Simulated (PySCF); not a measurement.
C8H11GaO.
Atom-mapped SMILES: `[cH:1]1[cH:2][o:3][c:4]([Ga:5]2[CH2:6][CH2:7][CH2:8][CH2:9]2)[cH:10]1` (hydrogens: H11 on C1; H12 on C2; H13, H14 on C6; H15, H16 on C7; H17, H18 on C8; H19, H20 on C9; H21 on C10)

Method used: PySCF, PBE0-D3(BJ)/def2-SVP geometry optimisation, gas phase.

(1) What internal coordinates does the optimisation give?

## Answers

(1) 
```json
{"bond": "C1–C2", "length (Å)": "1.366"}
{"bond": "C2–O3", "length (Å)": "1.338"}
{"bond": "O3–C4", "length (Å)": "1.371"}
{"bond": "C4–Ga5", "length (Å)": "1.936"}
{"bond": "Ga5–C6, Ga5–C9", "length (Å)": "1.980"}
{"bond": "C6–C7, C8–C9", "length (Å)": "1.536"}
{"bond": "C7–C8", "length (Å)": "1.539"}
{"bond": "C4–C10", "length (Å)": "1.377"}
{"bond": "C1–C10", "length (Å)": "1.424"}
{"bond": "C1–H11", "length (Å)": "1.088"}
{"bond": "C2–H12", "length (Å)": "1.088"}
{"bond": "C6–H13 and 3 like bonds", "length (Å)": "1.103"}
{"bond": "C7–H15 and 3 like bonds", "length (Å)": "1.105"}
{"bond": "C10–H21", "length (Å)": "1.089"}
```

Bonds in one row agree within 0.01 Å and their mean is given. A selection of angles:
```json
{"angle": "C2–C1–C10", "degrees": "105.4"}
{"angle": "C2–C1–H11", "degrees": "126.7"}
{"angle": "C10–C1–H11", "degrees": "128.0"}
{"angle": "C1–C2–O3", "degrees": "110.8"}
{"angle": "C1–C2–H12", "degrees": "132.8"}
{"angle": "O3–C2–H12", "degrees": "116.4"}
{"angle": "C2–O3–C4", "degrees": "108.5"}
{"angle": "O3–C4–Ga5", "degrees": "119.9"}
{"angle": "O3–C4–C10", "degrees": "107.9"}
{"angle": "Ga5–C4–C10", "degrees": "132.2"}
{"angle": "C4–Ga5–C6", "degrees": "130.5"}
{"angle": "C4–Ga5–C9", "degrees": "133.9"}
{"angle": "C6–Ga5–C9", "degrees": "95.5"}
{"angle": "Ga5–C6–C7", "degrees": "101.0"}
{"angle": "Ga5–C6–H13", "degrees": "108.8"}
{"angle": "Ga5–C6–H14", "degrees": "116.6"}
{"angle": "C7–C6–H13", "degrees": "110.7"}
{"angle": "C7–C6–H14", "degrees": "113.2"}
{"angle": "H13–C6–H14", "degrees": "106.5"}
{"angle": "C6–C7–C8", "degrees": "111.2"}
{"angle": "C6–C7–H15", "degrees": "112.0"}
{"angle": "C6–C7–H16", "degrees": "109.2"}
{"angle": "C8–C7–H15", "degrees": "110.0"}
{"angle": "C8–C7–H16", "degrees": "108.3"}
{"angle": "H15–C7–H16", "degrees": "105.9"}
{"angle": "Ga5–C9–H19", "degrees": "108.5"}
{"angle": "C4–C10–H21", "degrees": "125.5"}
{"angle": "C1–C10–C4", "degrees": "107.5"}
{"angle": "C1–C10–H21", "degrees": "127.1"}
```

Torsions: O3–C4–Ga5–C6 -179° (antiperiplanar); C4–Ga5–C6–C7 -167° (antiperiplanar); Ga5–C6–C7–C8 -36° (synclinal); C6–C7–C8–C9 52° (synclinal); C7–C8–C9–Ga5 -36° (synclinal); C4–Ga5–C9–C8 -168° (antiperiplanar). The mirror-image conformer, all signs reversed, is as good.

The 6 C–C bonds span 1.366 Å (C1–C2, aromatic) to 1.539 Å (C7–C8, drawn single), a spread of 0.173 Å. The 5-membered ring C1–C2–O3–C4–C10 has internal angles of 105.4° to 110.8°; it is planar, 0.00 Å rms from its mean plane, widest ring torsion 0°. The 2 C–O bonds span 1.338 Å (C2–O3, aromatic) to 1.371 Å (O3–C4, aromatic), a spread of 0.033 Å. The 3 C–Ga bonds span 1.936 Å (C4–Ga5, drawn single) to 1.982 Å (Ga5–C6, drawn single), a spread of 0.046 Å. Ga5 (gallium bonded to 3 C) is planar (angles 133.9°, 130.5° and 95.5°, sum 360.0°, 0.00 Å off the plane of its three neighbours). The 5-membered ring Ga5–C6–C7–C8–C9 has internal angles of 95.5° to 111.2° (sum 520°, against 540° for a flat polygon); it is puckered, 0.19 Å rms from its mean plane, widest ring torsion 52°.

Point group: C1 (no symmetry element, even within 0.4 Å). Not checked by PBE0-D3(BJ)/def2-SVP frequencies. The numbers are those of one conformer.

The PBE0-D3(BJ)/def2-SVP geometry optimisation behind this (21 atoms in its input) took 9.7 min of wall time on one thread of Arm Neoverse N1, with a peak memory of 1.1 GiB. The host was shared, so the time is rough.
